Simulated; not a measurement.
P III, configuration [Ne] 3s2 3p1. All-electron calculation, scalar-relativistic Kohn-Sham, SCAN, spin-polarised, spherical densities, finite nucleus; open shells are filled with parallel spins first; meta-GGA in the generalised Kohn-Sham scheme; Fermi nuclear charge, rms radius 3.1889 fm. Program: a radial shooting solver on a logarithmic mesh with Libxc functionals.

Unscreened Slater integrals over Kohn-Sham orbitals (cm^-1). They are taken over the spin-up orbitals.

integral,value
"F0(3p,3p)",100960
"F2(3p,3p)",51995
"F0(3p,3s)",106320
"G1(3p,3s)",71338
"F0(3p,2p)",136220
"F2(3p,2p)",22828
"G0(3p,2p)",9307.7
"G2(3p,2p)",9141.1
"F0(3p,2s)",134880
"G1(3p,2s)",7199.0
"F0(3s,3s)",112720
"F0(3s,2p)",148810
"G1(3s,2p)",10740
"F0(3s,2s)",147760
"G0(3s,2s)",8575.3
"F0(2p,2p)",417420
"F2(2p,2p)",192540
"F0(2p,2s)",397880
"G1(2p,2s)",236750
"F0(2s,2s)",385120

Derived for the open shells (J is the average intra-shell exchange parameter used in DFT+U). 3p: J = F2/5 = 10400 cm^-1.

Timing: the calculation behind this took 1.1 s of wall time on one thread (processor not recorded).
